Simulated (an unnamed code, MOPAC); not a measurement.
drum (HSn)5(ethylSn)O6(HCO2)6, neutral singlet in the gas phase. In the def2 sets core potentials replace the inner electrons of Sn.

Cartesian coordinates (Å):
```xyz
48

Sn     1.9626    -0.1263     0.6368
O      0.6782     1.5788     0.4169
Sn    -1.4032     1.8316     0.7411
O     -2.2309    -0.1168     0.5030
Sn    -1.4041    -2.0694     0.7163
O      0.6811    -1.8253     0.3932
O      1.5974    -0.1085    -1.4715
Sn     0.7691     1.8404    -1.6971
O     -1.3257     1.5829    -1.3835
Sn    -2.6045    -0.1027    -1.6058
O     -1.3269    -1.7920    -1.4041
Sn     0.7657    -2.0527    -1.7266
O      3.6338     1.3083     0.2690
O      2.8335     2.5940    -1.4427
C      3.7042     2.2240    -0.6005
H      4.6713     2.7895    -0.6330
O      0.3901     3.9984    -1.3613
O     -1.0422     3.9924     0.4207
C     -0.3271     4.5390    -0.4700
H     -0.3302     5.6594    -0.4680
O     -3.4731     2.5761     0.5050
O     -4.2726     1.3017    -1.2159
C     -4.3445     2.2094    -0.3372
H     -5.3152     2.7673    -0.2986
O     -4.2739    -1.5099    -1.2334
O     -3.4759    -2.8068     0.4713
C     -4.3470    -2.4281    -0.3657
H     -5.3189    -2.9842    -0.3333
O     -1.0495    -4.2261     0.3645
O      0.3806    -4.2132    -1.4196
C     -0.3368    -4.7631    -0.5339
H     -0.3427    -5.8833    -0.5461
O      2.8305    -2.8105    -1.4900
O      3.6396    -1.5393     0.2286
C      3.7068    -2.4451    -0.6517
H      4.6765    -3.0047    -0.6987
H     -1.4490     2.0018     2.4518
H     -1.4488    -2.2580     2.4247
H      0.8198     2.0281    -3.4037
H     -2.8816    -0.0923    -3.3012
H      0.8118    -2.2145    -3.4360
C      2.2756    -0.1304     2.7777
C      2.1913     1.2545     3.4066
H      3.2718    -0.6011     2.8950
H      1.5171    -0.8361     3.1736
H      2.3838     1.2008     4.4992
H      2.9384     1.9458     2.9691
H      1.1930     1.7148     3.2665
```
Charge 0, spin multiplicity 1.

All levels are single points at this geometry (PBE-D3(BJ)/def2-SVP); Pople sets use spherical d functions. Orbital energies aren't observables, and empty levels follow the basis.

| level | HOMO (eV) | LUMO (eV) | gap (eV) | dipole (D) | vertical IE, Delta-SCF (eV) |
|---|---|---|---|---|---|
| PBE-D3(BJ)/def2-SVP in the unnamed code | -6.50 | -2.50 | 4.00 | 1.34 | – |
| PBE0-D3(BJ)/def2-SVP in the unnamed code | -7.81 | -1.71 | 6.09 | 1.27 | – |
| AM1 in MOPAC | -8.50 | 0.37 | 8.87 | 0.44 | – |
| PM3 in MOPAC | -10.08 | -1.67 | 8.41 | 1.07 | – |
| PM6 in MOPAC | -9.80 | -1.08 | 8.72 | 0.40 | – |
| PM7 in MOPAC | -8.19 | 1.44 | 9.62 | 0.46 | – |

The unnamed code is a quantum-chemistry and plane-wave program.
